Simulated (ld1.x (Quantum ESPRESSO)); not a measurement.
**At: RRKJ pseudisation with PBE, scalar-relativistic reference atom.**

astatine (At), norm-conserving RRKJ (Kleinman–Bylander form), made with ld1.x (Quantum ESPRESSO) 7.5 (PBE, scalar-relativistic). Core [Xe] 4f14 5d10, reference 6s2 6p5. Waves: 6p (bound): rc 0.85 bohr; 6s (bound): rc 1.75 bohr. Local part: the s channel. Core correction: a·sin(br)/r model core inside 0.45 bohr.

All-electron outer shells of the reference configuration (PBE, scalar-relativistic, ld1.x):

| shell | level (eV) | outermost node (bohr) | outermost maximum (bohr) |
| --- | --- | --- | --- |
| 5p | -116.83 | 0.46 | 0.82 |
| 5d | -39.62 | 0.49 | 0.97 |
| 6s | -19.37 | 0.93 | 1.70 |
| 6p | -6.67 | 1.07 | 2.19 |

**Question.** Is a potential produced?

**Answer.** No. ld1.x (Quantum ESPRESSO) 7.5 stopped with "compute_phi: phi has nodes before r_c": the RRKJ expansion in Bessel functions gave a pseudo-wave with a node inside its radius. The 6p radius of 0.85 bohr lies inside the outermost node of the all-electron wave at 1.07 bohr. Before that it printed "This function has    1 nodes for 0 < r <    0.846".

Timing: the run behind this lasted 0.16 s of wall time on one thread (processor not recorded).
